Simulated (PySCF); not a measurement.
C$_{4}$H$_{10}$O, triplet, at the geometry of the source list (a higher spin typed on purpose: for a closed-shell molecule this is an excited state). Base run: CAMB3LYP/3-21G run with PySCF.

The PySCF input:
```python
from pyscf import gto, scf, dft

mol = gto.Mole()
mol.atom = '''
    C    -0.181300   -1.371700   -0.419200
    C    -0.102800    0.013400    0.233700
    C    -0.602900    1.082400   -0.745100
    C     1.330500    0.317200    0.667300
    O    -0.884300    0.036800    1.421200
    H     0.455500   -1.412800   -1.298400
    H     0.143800   -2.132200    0.286300
    H    -1.203700   -1.594500   -0.721700
    H    -0.576400    2.060000   -0.270400
    H     0.022900    1.105700   -1.632800
    H    -1.627600    0.873000   -1.049400
    H     1.996100    0.317600   -0.190600
    H     1.662900   -0.432400    1.379600
    H     1.367200    1.288900    1.151000
    H    -1.799800   -0.151300    1.188400
'''
mol.basis = '3-21g'
mol.charge = 0
mol.spin = 2
mol.verbose = 5
mol.build()

mf = dft.UKS(mol)
mf.xc = 'camb3lyp'
mf.kernel()
```

The base run was repeated with changes; each row names its change, and settings that it needs were set with it.

| change | ΔE vs base (mEh) | fitting functions | dipole (D) |
|---|---|---|---|
| base | 0.000 | - | 1.99 |
| auxbasis = def2-universal-jkfit | -0.178 | 557 | 2.00 |
| auxbasis = even-tempered beta=2.0 | -7.340 | 345 | 2.03 |
| auxbasis = cc-pvtz-jkfit | -0.120 | 695 | 1.99 |
| auxbasis = default (with mf = mf.density_fit()) | -0.178 | 557 | 2.00 |
| auxbasis = def2-tzvp-ri | -0.284 | 530 | 2.00 |
| auxbasis = even-tempered beta=3.0 | -11.869 | 225 | 2.04 |
| auxbasis = cc-pvtz-ri | -0.137 | 705 | 2.00 |
| auxbasis = def2-svp-ri | -10.502 | 380 | 1.99 |
| auxbasis = even-tempered beta=1.6 | -6.427 | 495 | 2.03 |

A fitting set is made for a task (jfit for Coulomb, jkfit for Coulomb and exchange, ri for correlation) and for a family of orbital bases.

Open shells are given as the SCF converged; they aren't shown to be the lowest states, and a large step between rows can be another state.
